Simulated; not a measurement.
CoCl tetraazaporphyrin (C16H8ClCoN8), relaxed as a triplet with UKS PBE-D4/def2-SVP, starting from the PBE-D4/def2-SVP geometry of the neutral singlet. Force threshold 0.03 eV/Å.

Single mean-field runs in def2-SVP are fitted with def2-universal-jkfit. At PBE-D4/def2-SVP a singlet of charge 0 lies 0.28 eV below the triplet, each at its own geometry.

Start:

```xyz
34

C     1.551   -3.829   -0.665
C     2.078   -3.184   -1.748
C     1.598   -1.812   -1.694
N     1.941   -0.904   -2.596
C     1.492    0.340   -2.522
C     1.854    1.358   -3.497
C     1.238    2.513   -3.108
C     0.497    2.207   -1.895
N    -0.206    3.120   -1.243
C    -0.872    2.815   -0.138
C    -1.651    3.798    0.598
C    -2.179    3.153    1.680
C    -1.724    1.773    1.609
N    -2.044    0.872    2.527
C    -1.615   -0.378    2.440
C    -1.947   -1.387    3.435
C    -1.330   -2.541    3.047
C    -0.618   -2.244    1.814
N     0.107   -3.151    1.176
C     0.748   -2.854    0.055
N     0.766   -1.635   -0.602
N    -0.824   -0.926    1.444
N    -0.950    1.579    0.479
N     0.642    0.870   -1.567
H     1.664   -4.869   -0.340
H     2.734   -3.558   -2.542
H     2.503    1.159   -4.357
H     1.251    3.508   -3.566
H    -1.751    4.842    0.281
H    -2.825    3.530    2.481
H    -2.581   -1.183    4.304
H    -1.327   -3.531    3.515
Co    0.014    0.004    0.010
Cl    1.764    0.544    1.185
```

```
step  energy (eV)  largest force component (eV/Å)  SCF passes
   1  -78722.6223                           1.345          70
   2  -78722.7484                           0.265          41
   3  -78722.7649                           0.109          35
   4  -78722.7671                           0.042          31
   5  -78722.7676                           0.015          30
   6  -78722.7679                           0.014          24
```

Force components are those of the run's own axes.

End:

```xyz
34

C     1.571   -3.833   -0.659
C     2.097   -3.188   -1.740
C     1.636   -1.806   -1.671
N     1.938   -0.910   -2.600
C     1.462    0.327   -2.542
C     1.801    1.338   -3.527
C     1.183    2.496   -3.138
C     0.464    2.198   -1.912
N    -0.214    3.123   -1.244
C    -0.839    2.831   -0.113
C    -1.641    3.811    0.612
C    -2.167    3.167    1.693
C    -1.691    1.789    1.634
N    -2.051    0.875    2.525
C    -1.646   -0.384    2.418
C    -1.997   -1.398    3.396
C    -1.378   -2.556    3.007
C    -0.646   -2.254    1.790
N     0.105   -3.157    1.171
C     0.786   -2.847    0.077
N     0.848   -1.622   -0.554
N    -0.845   -0.933    1.433
N    -0.879    1.613    0.533
N     0.623    0.864   -1.582
H     1.662   -4.879   -0.348
H     2.732   -3.568   -2.548
H     2.447    1.140   -4.390
H     1.194    3.489   -3.600
H    -1.762    4.848    0.280
H    -2.834    3.537    2.480
H    -2.635   -1.198    4.264
H    -1.380   -3.546    3.475
Co    0.116    0.036    0.078
Cl    1.940    0.599    1.301
```

By distances, no bond broke or formed. The bond that changes most is Co33–Cl34, from 2.18 to 2.27 Å (atoms count from 1).

The force fell under the threshold at step 5, but the optimiser went on. No frequencies were taken in this run, so the end may be a saddle point.

Run time 33 s (2 threads of AMD EPYC 7R13 on a shared host and a share (18 GiB) of an NVIDIA H100 80GB HBM3).
